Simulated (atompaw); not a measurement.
Building the PAW (atompaw) potential for Ta (Z = 73) (LDA (PW92), scalar-relativistic).

atompaw 4.2.0.5 input, output lines left out:

```
Ta 73
LDA-PW scalarrelativistic loggrid 2001 logderivrange -7 5 301
6 6 5 4 0 0
6 0 1.5
6 1 0
5 2 3.5
0 0 0
c
c
c
c
v
v
c
c
c
v
v
c
c
v
c
3
2.40 2.15 2.35 2.25
n
n
y
0.35
n
y
-0.05
n
custom polynom vanderbiltortho sinc
4 1 troulliermartins
1.90
1.85
2.05
2.40
2.40
2.10
2.40
```

All-electron outer shells of the reference configuration (LDA (PW92), scalar-relativistic, ld1.x):

```json
{"shell": "4d", "level (eV)": "-221.10", "outermost node (bohr)": "0.22", "outermost maximum (bohr)": "0.46"}
{"shell": "5s", "level (eV)": "-72.30", "outermost node (bohr)": "0.54", "outermost maximum (bohr)": "0.98"}
{"shell": "5p", "level (eV)": "-38.73", "outermost node (bohr)": "0.58", "outermost maximum (bohr)": "1.13"}
{"shell": "4f", "level (eV)": "-24.03", "outermost node (bohr)": "–", "outermost maximum (bohr)": "0.44"}
{"shell": "6s", "level (eV)": "-5.37", "outermost node (bohr)": "1.32", "outermost maximum (bohr)": "2.78"}
{"shell": "5d", "level (eV)": "-3.27", "outermost node (bohr)": "0.65", "outermost maximum (bohr)": "1.60"}
{"shell": "6p", "level (eV)": "-1.38", "outermost node (bohr)": "1.60", "outermost maximum (bohr)": "3.94"}
```

Calculated quality:

```json
{"Cutoffs needed": "25 Ry and 35 Ry (the cutoffs (Ry, on a coarse ladder) from which the occupation-weighted sum of valence levels, in a spherical-Bessel basis at the reference potential, stays within 10 and 1 mRy of its value at 400 Ry)", "Ghost test": "ghost state, extra bound levels that the all-electron valence spectrum of the same l lacks: d at -8.9 eV; a true bound ghost makes a file unfit for plane-wave use (spherical-Bessel basis up to 400 Ry, 20 bohr box)", "Lowest eigenvalue of the overlap operator": "0.29 (d channel)", "Overlap eigenvalues printed by atompaw (projector basis)": "0.532, 0.978, 1.65, 46, 59.5, 5.32e+03, 5.45e+07", "Share of each valence orbital outside the PAW sphere": "5s 0 %, 6s 78 %, 5p 2 %, 6p 95 %, 5d 37 %"}
```

Generation and tests took about 13 s on one core of a shared server CPU.
